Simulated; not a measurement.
Consider the formal exchange of groups at a C–C bond: `C[CH2][Ge]([F])([F])[F]` + `[SeH][SiH]1CO1` → `C[Si]1([SeH])CO1` + `[CH3][Ge]([F])([F])[F]`.

Computed with an electronic-structure code on PBE0-D4/def2-TZVP structures; ΔE is electronic, products minus reactants. CCSD(T)/CBS adds triple-zeta CCSD(T) − MP2 to the extrapolated MP2 energy (def2 sets, frozen cores). Functionals use def2-TZVPP. For Ge, Se outer-core shells are correlated without core-valence functions, which leaves a few kJ/mol of doubt a bond. Scalar relativity is left out up to krypton. One conformer a species, not always the lowest.

| level | ΔE (kJ/mol) |
| --- | --- |
| PBE0-D4 | -63.9 |
| B2PLYP | -62.6 |

(1) What does CCSD(T)/CBS give? (An estimate is asked.)

Largest T1 diagnostic among the species: 0.012.

Results:

(1) Computed: -62.4 kJ/mol. The listed levels differ from it by -1.5, -0.2 kJ/mol.

CCSD(T)/CBS has its own doubt, a few kJ/mol and more with outer-core shells, so smaller differences from it don't rank the levels.

Wall-clock times of runs on species here (8 to 11 atoms): PBE0-D4/def2-TZVPP single point (4 runs), 0.95 to 16 s each; CCSD(T)/def2-TZVPP single point (4 runs), 47 s to 11 min each. They ran on 4 threads of various AMD EPYC, Arm Neoverse and Intel Xeon processors. The hosts were shared, and the program was a development build.
